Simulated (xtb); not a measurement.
C$_{2}$H (SMILES [C-]#C), charge -1, singlet, from a rough starting geometry.

Here is a job for xtb.
```
$ xtb mol.xyz --gfn 2 --chrg -1 --opt vtight --json

# file mol.xyz
3

C      0.02304103     0.03865781     0.07123233
C     -0.00244331     0.00843475    -1.17878690
H      0.01166847     0.01431546     1.10982998
```

### Question
Predict the HOMO-LUMO gap from GFN2-xTB (xtb 6.7.1).

### Answer
6.44 eV

### Question
Predict the total energy at the end of the optimisation from GFN2-xTB.

### Answer
-4.7910 Eh
